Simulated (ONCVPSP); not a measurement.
**What one change does to a pseudopotential (Rn (Z = 86), ONCV)**

ONCVPSP 4.0.1 input, shortened (lines: element, Z, core and valence counts, functional; n l f; lmax; l rc ep ncon nbas qcut; lloc lpopt rc5 dvloc0; l nproj debl; icmod fcfact rcfact), BLYP, scalar-relativistic:

```
  Rn 86.00   10    5  -106131      upf
    1    0    2.00
    2    0    2.00
    2    1    6.00
    3    0    2.00
    3    1    6.00
    3    2   10.00
    4    0    2.00
    4    1    6.00
    4    2   10.00
    4    3   14.00
    5    0    2.00
    5    1    6.00
    5    2   10.00
    6    0    2.00
    6    1    6.00
    2
    0    1.40    0.00    3    6   11.10
    1    1.40    0.00    4    9   11.70
    2    1.60    0.00    4    9    8.10
    4    5    1.20    2.00
    0    2    3.10
    1    2    3.00
    2    1    3.50
    3    1.50    1.60
```

Change: s: qcut 12.7; p: qcut 13.4; d: qcut 9.3.

Cutoffs: the cutoffs (Ha) at which the residual kinetic energy of the hardest occupied pseudo-wave falls to 1 and 0.1 mHa per electron; they do not see the model core or the augmentation charge, which bear on the density cutoff. Errors are all-electron minus pseudo energies relative to the spin-unpolarised reference configuration.

Problem. Predict the effect on cutoff, ghosts and configuration errors.

Solution. The potential gets harder (41 Ha and 50 Ha → 49 Ha and 59 Ha); the errors of the 4 common tests hardly move; the range in which the s phases agree widens (upper end 2.5 → at the end of the scan); neither file shows a bound ghost.

```tsv
quantity	base	changed
cutoff, loose	41 Ha	49 Ha
cutoff, tight	50 Ha	59 Ha
loose cutoff by channel	s 39 Ha, p 41 Ha, d 28 Ha	s 42 Ha, p 49 Ha, d 32 Ha
bound ghosts	none	none
GHOST(+) flags under 300 eV	s at 97.5 eV	none
error for 5s2 5p6 5d10 6s2 6p5, meV [ΔE 11.57 eV]	-6.0	-5.8
error for 5s2 5p6 5d10 6s2 6p4, meV [ΔE 31.79 eV]	-17	-16
error for 5s2 5p6 5d10 6s2 6p3, meV [ΔE 61.36 eV]	-33	-32
error for 5s2 5p6 5d10 6s2 6p2, meV [ΔE 100.87 eV]	-56	-55
s: phases at 1.42 bohr within 0.05 rad from the reference energy up to (Ha; the scan ends near 5)	2.5	to the end of the scan
p: phases at 1.42 bohr within 0.05 rad from the reference energy up to (Ha; the scan ends near 5)	to the end of the scan	to the end of the scan
d: phases at 1.62 bohr within 0.05 rad from the reference energy up to (Ha; the scan ends near 5)	1.5	2.0
rms error of d²Exc/dni dnj with the model core, mHa	0.97	0.90
```

Cost: of two timed runs behind this, the shorter took 5.6 s of wall time and the longer 5.9 s, on one thread (processor not recorded).
